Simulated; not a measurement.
One change: `B[N]([GeH3])CC` becomes `B[N](C)[GeH3]`.

PBE0-D4/def2-TZVP geometries, multiplicity 1. Each molecule was computed in one conformer, which needn't be the lowest.

Scalar relativity is left out up to krypton.

| property | `B[N]([GeH3])CC` |
| --- | --- |
| LUMO energy (PBE0/def2-TZVPP) / eV | 0.02 |
| size of the dipole moment (B3LYP/def2-TZVPP) / D | 1.77 |
| HOMO energy (ωB97M-V/def2-TZVPP) / eV | -10.04 |
| HOMO–LUMO gap (PBE/def2-TZVPP) / eV | 5.62 |
| size of the dipole moment (PBE/def2-TZVPP) / D | 1.87 |
| size of the dipole moment (ωB97M-V/def2-TZVPP) / D | 1.78 |

Q: Give the same properties after the change, and the shifts. (Estimate.)

A: the program gave:
```json
{"property": "LUMO energy (PBE0/def2-TZVPP) / eV", "`B[N](C)[GeH3]`": "0.07", "shift": "0.05"}
{"property": "size of the dipole moment (B3LYP/def2-TZVPP) / D", "`B[N](C)[GeH3]`": "1.71", "shift": "-0.06"}
{"property": "HOMO energy (ωB97M-V/def2-TZVPP) / eV", "`B[N](C)[GeH3]`": "-10.10", "shift": "-0.06"}
{"property": "HOMO–LUMO gap (PBE/def2-TZVPP) / eV", "`B[N](C)[GeH3]`": "5.70", "shift": "0.08"}
{"property": "size of the dipole moment (PBE/def2-TZVPP) / D", "`B[N](C)[GeH3]`": "1.80", "shift": "-0.07"}
{"property": "size of the dipole moment (ωB97M-V/def2-TZVPP) / D", "`B[N](C)[GeH3]`": "1.72", "shift": "-0.06"}
```

With PBE0 the HOMO falls by 0.06 eV and the LUMO rises by 0.05 eV, so the gap widens by about 0.11 eV. PBE moves the HOMO by -0.05 eV and ωB97M-V by -0.06 eV. The zero-point energy changes by -75.0 kJ/mol with -9 modes. Dipoles are sizes alone; their direction can turn.

Positive LUMOs are unbound, so they and the gaps depend on the basis.

B3LYP here is the variant with VWN-RPA as its local correlation; programs differ in this.

Wall times of runs on species here (12 to 15 atoms): PBE0-D4/def2-TZVPP single point (2 runs), 4.4 to 5.5 s each on 2 threads, plus one NVIDIA H100 GPU for one of the runs; PBE0-D4/def2-TZVP vibrational analysis (2 runs), 63 s to 2.6 min each on one NVIDIA H100 GPU, with 2 threads. The processor was AMD EPYC 7R13. The hosts and some GPUs were shared with other jobs. The program was a development build.
